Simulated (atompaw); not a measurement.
## Scattering properties, PAW (atompaw) potential for aluminium (Al)

| Item | Value |
| --- | --- |
| Element | aluminium (Al) |
| Generator | atompaw 4.2.0.5 |
| Type | PAW |
| Functional | PBE |
| Relativity | scalar-relativistic |
| Frozen core | [Ne] |
| Valence charge | 3 |
| Reference configuration | 3s1.5 3p1.5 |
| Partial waves | 3s (bound): rc 2.30 bohr; 3s channel at 1.7 Ry: rc 2.30 bohr; 3p (bound): rc 2.30 bohr; 3p channel at 2.95 Ry: rc 2.30 bohr; 3d channel at 0.2 Ry: rc 2.05 bohr; 3d channel at 1.5 Ry: rc 2.30 bohr |
| Local potential | troulliermartins scheme with l = 3 at 1 Ry, radius 2.30 bohr |
| Core correction | smooth core density matched at 1.60 bohr |
| Augmentation charge | sinc compensation charge, radius 2.15 bohr; PAW radius 2.30 bohr; waves and projectors: custom rrkj vanderbiltortho |

The phase is arctan(r·u′/u) with u = r·R(r), unwrapped; energies in Ry, scanned from -3 to 5 Ry. A pole is an energy at which the radial function vanishes at the test radius. The pseudo phase is shifted by a multiple of π to meet the all-electron one at the reference energy, and phase errors are pseudo minus all-electron; the curves can meet again beyond the range given. Levels narrower than the energy grid can be missing from the lists of poles.

Question: For each channel, where are the poles, and over which energies does the pseudopotential scatter like the atom?

Answer:

```json
{"channel": "s", "radius (bohr)": "2.30", "reference energy (Ry)": "-0.60", "poles, all-electron": "1.49", "poles, pseudo": "1.49", "unbroken range about the reference energy with phases within 0.05 rad": "below 4.5", "phase error 1 Ry above the reference energy (rad)": "-0.000"}
{"channel": "p", "radius (bohr)": "2.30", "reference energy (Ry)": "-0.22", "poles, all-electron": "2.34", "poles, pseudo": "2.34", "unbroken range about the reference energy with phases within 0.05 rad": "the whole range", "phase error 1 Ry above the reference energy (rad)": "-0.001"}
{"channel": "d", "radius (bohr)": "2.30", "reference energy (Ry)": "0.20", "poles, all-electron": "2.96", "poles, pseudo": "2.96", "unbroken range about the reference energy with phases within 0.05 rad": "the whole range", "phase error 1 Ry above the reference energy (rad)": "+0.000"}
```

Phases in the s channel:

```csv
E (Ry),all-electron,pseudo
-3.00,1.246,1.245
-2.52,1.193,1.192
-2.04,1.108,1.107
-1.56,0.949,0.949
-1.08,0.571,0.571
-0.60,-0.336,-0.336
-0.12,-1.060,-1.060
0.36,-1.338,-1.338
0.84,-1.469,-1.469
1.32,-1.549,-1.549
1.80,-1.607,-1.607
2.28,-1.655,-1.655
2.76,-1.702,-1.703
3.24,-1.754,-1.756
3.72,-1.819,-1.826
4.20,-1.913,-1.936
4.68,-2.076,-2.164
```

Cost: the atompaw run behind this took 1.3 s of wall time on one thread (processor not recorded).
